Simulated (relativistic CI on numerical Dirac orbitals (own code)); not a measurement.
## Electric-dipole lines of Pa¹⁹⁺

Calculated at this level of theory: Dirac-Coulomb-Breit CI, orbitals from a KLI potential per configuration, a model potential for QED, unscaled Slater integrals (own radial code, finite nucleus).

CI space (outside the closed core [Kr] 4d10 4f14): 5s2 5p6 5d4, 5s2 5p6 5d3 5f, 5s2 5p5 5d5, 5s2 5p6 5d3 6s, 5s2 5p6 5d3 5g, 5s 5p6 5d5, 5s2 5p6 5d3 6p, 5s2 5p6 5d2 5f 6s, 5s2 5p6 5d2 6s 6p, 5s2 5p6 5d3 6d, 5s 5p6 5d4 5f, 5s2 5p6 5d2 6s2, 5s2 5p6 5d 5f 6s2, 5s2 5p6 5d 5g 6s2, 5s2 5p6 5d 6s2 6p, 5p6 5d6, 5p5 5d7. Double excitations out of closed p, d and f shells are left out; levels of such configurations are missing from the list, as are those of other unlisted configurations, and high levels can miss mixing partners.

```tsv
λ vac (nm)	Lower	Upper	A (s⁻¹)	log gf	S velocity/length
9.8352	5s2 5p6 5d4 5D_1 [2]	5s2 5p5 5d5 1D°_2 [195]	5.43e+10	-0.40	0.63
9.8742	5s2 5p6 5d4 5D_1 [2]	5s2 5p6 5d3 5f 5G°_2 [189]	2.73e+10	-0.70	0.66
10.066	5s2 5p6 5d4 5D_2 [3]	5s2 5p5 5d5 1D°_2 [195]	3.34e+10	-0.60	0.56
10.096	5s2 5p6 5d4 3F_4 [4]	5s2 5p6 5d3 5f 1F°_3 [191]	4.15e+10	-0.35	0.62
10.121	5s2 5p6 5d4 3F_4 [4]	5s2 5p6 5d3 5f 3D°_3 [187]	2.85e+10	-0.51	0.58
10.164	5s2 5p6 5d4 5D_3 [5]	5s2 5p6 5d3 5f 1F°_3 [191]	2.91e+10	-0.50	0.60
10.183	5s2 5p6 5d4 5D_3 [5]	5s2 5p6 5d3 5f 5G°_2 [189]	2.32e+10	-0.74	0.54
10.210	5s2 5p6 5d4 5D_1 [2]	5s2 5p6 5d3 5f 3F°_2 [145]	1.51e+10	-0.93	0.61
10.458	5s2 5p6 5d4 3F_4 [4]	5s2 5p6 5d3 5f 5H°_3 [148]	1.34e+10	-0.81	0.58
10.572	5s2 5p6 5d4 3F_4 [4]	5s2 5p5 5d5 3F°_3 [135]	1.19e+10	-0.85	0.52
10.584	5s2 5p6 5d4 5D_1 [2]	5s2 5p6 5d3 5f 3P°_2 [115]	4.08e+10	-0.47	0.64
10.656	5s2 5p6 5d4 5D_4 [8]	5s2 5p6 5d3 5f 3G°_5 [198]	1.52e+10	-0.54	0.61
10.737	5s2 5p6 5d4 5D_3 [5]	5s2 5p6 5d3 5f 5H°_4 [128]	1.94e+10	-0.52	0.57
10.740	5s2 5p6 5d4 5D_2 [3]	5s2 5p6 5d3 5f 3F°_3 [122]	1.08e+10	-0.88	0.56
10.748	5s2 5p6 5d4 5D_2 [7]	5s2 5p5 5d5 3P°_2 [185]	2.28e+10	-0.71	0.59
10.851	5s2 5p6 5d4 5D_2 [3]	5s2 5p6 5d3 5f 3P°_2 [115]	2.36e+10	-0.68	0.61
10.875	5s2 5p6 5d4 3H_6 [12]	5s2 5p6 5d3 5f 3G°_5 [198]	5.08e+10	0.00	0.51
10.887	5s2 5p6 5d4 3H_6 [12]	5s2 5p6 5d3 5f 3I°_6 [197]	2.19e+10	-0.30	0.55
10.902	5s2 5p6 5d4 3F_4 [4]	5s2 5p6 5d3 5f 5I°_5 [113]	2.70e+10	-0.28	0.59
10.924	5s2 5p6 5d4 3H_5 [10]	5s2 5p6 5d3 5f 5F°_4 [184]	1.44e+10	-0.63	0.50
10.939	5s2 5p6 5d4 5D_3 [5]	5s2 5p6 5d3 5f 3P°_2 [115]	1.63e+10	-0.83	0.53
11.020	5s2 5p6 5d4 3G_4 [14]	5s2 5p6 5d3 5f 1F°_3 [191]	2.03e+10	-0.59	0.51
11.037	5s2 5p6 5d4 3H_6 [12]	5s2 5p6 5d3 5f 3G°_5 [179]	1.89e+10	-0.42	0.51
11.090	5s2 5p6 5d4 5D_3 [5]	5s2 5p6 5d3 5f 5G°_2 [105]	2.20e+10	-0.69	0.53
11.092	5s2 5p6 5d4 5D_2 [3]	5s2 5p5 5d5 5P°_1 [100]	5.34e+10	-0.53	0.47
11.111	5s2 5p6 5d4 5D_3 [9]	5s2 5p6 5d3 5f 3F°_2 [150]	2.65e+10	-0.61	0.51
11.121	5s2 5p6 5d4 5D_2 [7]	5s2 5p5 5d5 5P°_1 [144]	5.39e+10	-0.52	0.49
11.122	5s2 5p6 5d4 3H_5 [10]	5s2 5p6 5d3 5f 3F°_4 [162]	3.13e+10	-0.28	0.53
11.226	5s2 5p6 5d4 3F_4 [4]	5s2 5p6 5d3 5f 5I°_4 [91]	1.81e+10	-0.51	0.46
11.228	5s2 5p6 5d4 5D_3 [5]	5s2 5p5 5d5 5D°_2 [97]	1.84e+10	-0.76	0.48
11.233	5s2 5p6 5d4 3F_4 [4]	5s2 5p5 5d5 5D°_3 [90]	4.00e+10	-0.28	0.49
11.246	5s2 5p6 5d4 5D_4 [8]	5s2 5p5 5d5 3F°_3 [135]	4.10e+10	-0.26	0.52
11.328	5s2 5p6 5d4 3F_4 [4]	5s2 5p5 5d5 3F°_3 [81]	2.07e+10	-0.56	0.52
11.354	5s2 5p6 5d4 5D_3 [5]	5s2 5p5 5d5 5D°_2 [88]	2.45e+10	-0.63	0.42
11.375	5s2 5p6 5d4 5D_1 [2]	5s2 5p5 5d5 5F°_1 [61]	2.74e+10	-0.80	0.45
11.464	5s2 5p6 5d4 3F_4 [4]	5s2 5p5 5d5 3D°_3 [69]	1.53e+10	-0.67	0.59
11.519	5s2 5p6 5d4 3P_0 [1]	5s2 5p5 5d5 3D°_1 [39]	4.29e+10	-0.59	0.42
11.551	5s2 5p6 5d4 5D_3 [5]	5s2 5p5 5d5 3D°_3 [69]	1.72e+10	-0.62	0.48
11.580	5s2 5p6 5d4 3H_5 [10]	5s2 5p5 5d5 3H°_5 [125]	1.66e+10	-0.43	0.47
11.584	5s2 5p6 5d4 3F_4 [4]	5s2 5p6 5d3 5f 3H°_4 [67]	1.95e+10	-0.45	0.43
11.663	5s2 5p6 5d4 5D_4 [8]	5s2 5p5 5d5 3F°_4 [109]	1.14e+10	-0.68	0.43
11.678	5s2 5p6 5d4 3H_6 [12]	5s2 5p5 5d5 3H°_6 [123]	1.91e+10	-0.29	0.46
11.682	5s2 5p6 5d4 5D_2 [3]	5s2 5p5 5d5 5F°_3 [62]	1.13e+10	-0.79	0.38
11.784	5s2 5p6 5d4 5D_3 [5]	5s2 5p5 5d5 5F°_3 [62]	1.25e+10	-0.74	0.47
12.039	5s2 5p6 5d4 3F_4 [4]	5s2 5p5 5d5 3G°_5 [52]	8.06e+09	-0.72	0.33
```

Terms are leading LS components. Brackets give the number of a level in order of energy, since labels repeat. The list gives strong lines, with weight on those to low levels, among the lowest 200 of 2221 levels, so that lines to higher ones, which can be the strongest, are missing. Levels whose partners in the same complex of configurations lie outside the list can be far off, and so can their lines. Rates are taken at the computed energies, electric ones in the length gauge. A velocity-to-length ratio far from 1 marks an uncertain rate.

At this charge energies of transitions that change n are usually good to better than 1 %, and those within a shell (Δn = 0) to a few per cent. Terms inside the open d or f shell come out 10 to 20 % too wide with unscaled integrals.

LS names give the leading component of a level, which can be under half, so a name can repeat, a term be missing and a line seem to break the LS rules.

Time and hardware: the calculation behind this took 3.9 s of wall time on one thread of Arm Neoverse N1. The host was shared with other jobs, which can slow a run.
